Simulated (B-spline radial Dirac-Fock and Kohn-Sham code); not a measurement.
# X-ray scattering factor of Np¹⁹⁺

System: the Np¹⁹⁺ ion in the configuration [Xe] 4f14 5d6.

Input file task.json (cfg lists n, l and occupation; rrms is the nuclear radius in fm):

```json
{"items": [{
  "Z": 93,
  "q": 19,
  "cfg": [[1, 0, 2], [2, 0, 2], [2, 1, 6], [3, 0, 2], [3, 1, 6], [3, 2, 10], [4, 0, 2], [4, 1, 6], [4, 2, 10], [4, 3, 14], [5, 0, 2], [5, 1, 6], [5, 2, 6]],
  "A": 237,
  "rrms": 5.7436,
  "do": ["scatter"],
  "s": [0.0, 0.08, 0.09, 0.11, 0.14, 0.17, 0.21, 0.26, 0.31, 0.38, 0.47, 0.57, 0.7, 0.86, 1.05, 1.28, 1.57, 1.92, 2.34, 2.86, 3.5, 4.28, 5.24],
  "pz": [0, 0.1, 0.2, 0.3, 0.4, 0.5, 0.6, 0.8, 1.0, 1.2, 1.4, 1.6, 1.8, 2.0, 2.5, 3.0, 4.0, 5.0, 7.0, 10.0, 15.0, 20.0, 30.0, 40.0, 60.0, 100.0],
  "hv_scatter": [1000, 2000, 8047.8, 17479.3, 20000, 30000, 200000, 500000]
}]}
```

Launch: `python xray_run.py task.json out`

Model: relativistic Hartree-Fock (Dirac-Fock) wave functions, averaged over the configuration. Program: a radial finite-basis atomic code. f₀ is the Fourier transform of the spherical electron density, S the Waller-Hartree incoherent function, and s = sin θ/λ. The electron scattering factor follows from the Mott-Bethe formula f_e = 0.023934 Å⁻¹·(Z − f₀)/s².

```
s (Å⁻¹)      f₀       S  f_e (Å)
      0  74.000   0.000        –
   0.08  73.386   0.512   73.349
   0.09  73.225   0.645   58.431
   0.11  72.849   0.953   39.860
   0.14  72.154   1.514   25.456
   0.17  71.311   2.180   17.962
   0.21  69.979   3.205   12.494
   0.26  68.022   4.650    8.844
   0.31  65.804   6.212    6.773
   0.38  62.398   8.483    5.072
   0.47  57.773  11.401    3.817
   0.57  52.687  14.536    2.970
    0.7  46.635  18.415    2.265
   0.86  40.397  22.850    1.702
   1.05  34.556  27.458    1.269
   1.28  29.008  32.026    0.935
   1.57  23.527  36.751    0.675
   1.92  18.796  41.663    0.482
   2.34  15.385  46.787    0.339
   2.86  12.969  51.974    0.234
    3.5  10.657  56.572    0.161
   4.28   8.159  60.324    0.111
   5.24   6.103  63.497    0.076
```

f₀ starts at the number of electrons, 74, and has fallen to half at s ≈ 0.97 Å⁻¹. The sum of ⟨r²⟩ over the electrons is 13.12 bohr². For an ion f_e diverges as s goes to zero, because of the net charge.

Values without a named source are computed, but for edge energies of neutral atoms, which are taken from tables.
